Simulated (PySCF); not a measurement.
NICS in isomers of C6H9NO2Si.

Definitions: NICS(0) = −σiso at the ring centroid; NICS(1) = −σiso and NICS(1)zz = −σzz at ±1 Å along the ring normal z. Level: GIAO PBE0/pcSseg-1 (PySCF, non-relativistic, gas phase) on the GFN2-xTB geometries, one conformer each. Atom numbers follow the mapped SMILES.

Question: Order these rings by mean NICS(1)zz, lowest (most negative) first (ppm).
A. ring C4–C5–C6–Si8–C9 in `[CH3:1]/[N:2]=[CH:3]\[C@@H:4]1[CH2:5][C:6](=[O:7])[SiH2:8][C:9]1=[O:10]`
B. ring Si5–C6–C7–C10 in `[CH3:1][C:2](=[O:3])[O:4][Si@H:5]1[CH2:6][C@@H:7]([C:8]#[N:9])[CH2:10]1`
C. ring N6–C7–C8–C9–C10 in `[CH3:1][C:2](=[O:3])[O:4][SiH2:5][n:6]1[cH:7][cH:8][cH:9][cH:10]1`
D. ring C5–O6–C7–C8–Si10 in `[N:1]#[C:2][CH2:3][CH2:4][C@@H:5]1[O:6][CH2:7][C:8](=[O:9])[SiH2:10]1`
E. ring C3–C4–O5–C6–N10 in `[O:1]=[CH:2][c:3]1[cH:4][o:5][c:6]([CH2:7][CH2:8][SiH3:9])[n:10]1`

Answer: C (-29.4), E (-25.7), D (-2.0), A (-0.1), B (3.5).

```
                       SMILES                                                     ring  NICS(0)  NICS(1)  NICS(1)zz  HOMA  rms pucker (Å)  ring atoms with four or more neighbours
         CC(=O)O[SiH2]n1cccc1        5-membered ring with N; formal bonds all aromatic    -12.9    -11.0      -29.4  0.82            0.00                                        0
         O=Cc1coc(CC[SiH3])n1  5-membered ring with N and O; formal bonds all aromatic    -10.7    -10.1      -25.7  0.50            0.00                                        0
   N#CCC[C@@H]1OCC(=O)[SiH2]1   5-membered ring with O and Si; formal bonds all single      1.6     -1.6       -2.0     –            0.19                                        3
C/N=C\[C@@H]1CC(=O)[SiH2]C1=O         5-membered ring with Si; formal bonds all single      8.8      0.5       -0.1     –            0.15                                        3
 CC(=O)O[Si@H]1C[C@@H](C#N)C1         4-membered ring with Si; formal bonds all single     -0.6     -1.5        3.5     –            0.10                                        4
```

NICS(0) gives another order. The isotropic NICS(1) gives another order. HOMA uses Krygowski's 1993 parameters; it is left out where a ring has a four-coordinate atom, a triple bond, no multiple bond or a kind of bond without parameters. NICS(1) and NICS(1)zz are means over the two faces.

Run times: 5 timed runs behind this (PBE0/pcSseg-1 NMR shielding; inputs of 19 atoms) needed 37 s to 3.6 min of wall time each (median 88 s), on one thread of various Arm Neoverse and Intel Xeon processors. The hosts were shared with other jobs.
